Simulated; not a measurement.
Values are calculated unless marked as measured or tabulated.
Q: The mean radii <r> (bohr) of the occupied orbitals of an atom or ion are listed with their occupations. Code: a radial shooting solver on a logarithmic mesh with Libxc functionals. Model: Dirac Kohn-Sham, exchange-only B88, spin-unpolarised, spherical densities, point nucleus.

orbital     occ.      <r>
1s1/2          2  0.01177
2s1/2          2  0.04852
2p1/2          2  0.03875
2p3/2          4  0.05031
3s1/2          2   0.1271
3p1/2          2   0.1188
3p3/2          4   0.1394
3d3/2          4   0.1196
3d5/2          6   0.1255
4s1/2          2   0.2741
4p1/2          2   0.2711
4p3/2          4   0.3104
4d3/2          4   0.3037
4d5/2          6   0.3149
4f5/2          6   0.2971
4f7/2          8   0.3024
5s1/2          2   0.5558
5p1/2          2   0.5723
5p3/2          4   0.6546
5d3/2          4   0.7141
5d5/2          6   0.7422
6s1/2          2    1.231
6p1/2          2    1.376
6p3/2          4    1.674
5f5/2    5.57143    1.069
5f7/2    7.42857    1.117
7s1/2          1    3.501

Name the element and its charge. Open shells, if any, are shared by 2j + 1.

A: Z = 101, mendelevium, charge +1: Md+ in [Rn] 5f13 7s1. The 1s radius gives Z: for a bare nucleus <r> = (2 gamma + 1)/(2Z) with gamma = sqrt(1 - (Z/c)^2), 0.01164 bohr for Z = 101, and screening makes it slightly larger (0.01177 here). The occupations add up to 100, and the charge is Z minus that.

The calculation behind this took 0.28 s (wall time) on one thread (processor not recorded).
